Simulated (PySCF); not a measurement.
Question: Write Cartesian coordinates for `O=S(=O)([O-])c1ccccn1` as optimised with GFN2-xTB. (Charge -1.)

Answer: 
```
atom  x, y, z in Å
O1     2.7083   -1.0192   -1.3319
S2     2.4185   -0.3156   -0.0889
O3     2.7929   -1.0260    1.1274
O4     2.8269    1.0898   -0.0993
C5     0.5914   -0.2203   -0.0245
C6     0.0189    1.0433    0.0020
C7    -1.3585    1.1527    0.0517
C8    -2.1110   -0.0147    0.0730
C9    -1.4369   -1.2252    0.0444
N10   -0.1182   -1.3315   -0.0034
H11    0.6839    1.8914   -0.0175
H12   -1.8441    2.1213    0.0736
H13   -3.1916    0.0169    0.1109
H14   -1.9813   -2.1635    0.0603
```

Orientation and origin are arbitrary. Atoms count from 1 in this order. C8 (aromatic CH carbon) is planar (angles 121.1°, 120.8° and 118.1°, sum 360.0°, 0.00 Å off the plane of its three neighbours). Of the pairs four or more bonds apart, O4···H11 is among the closest relative to their van der Waals radii: 2.29 Å, 84 % of the sum of Bondi's values. C9 (aromatic CH next to a ring nitrogen) is planar (angles 123.7°, 120.7° and 115.5°, sum 360.0°, 0.00 Å off the plane of its three neighbours). C5 (substituted aromatic carbon) is planar (angles 123.0°, 119.6° and 117.4°, sum 360.0°, 0.00 Å off the plane of its three neighbours).

Bonds between heavy atoms (Å): O1=S2 1.457, S2=O3 1.458, S2–O4 1.464, S2–C5 1.831, C5–C6 1.387, C6–C7 1.383, C7–C8 1.389, C8–C9 1.386, C9–N10 1.324, C5–N10 1.319.

The geometry is computed with GFN2-xTB (gas phase).

Point group: Cs (every atom within 0.08 Å of its image). Not checked by GFN2-xTB frequencies.

Cost: the PBE0/pcSseg-1 NMR shielding run behind this (14 atoms in its input) took 35 s of wall time on one thread (processor not recorded).
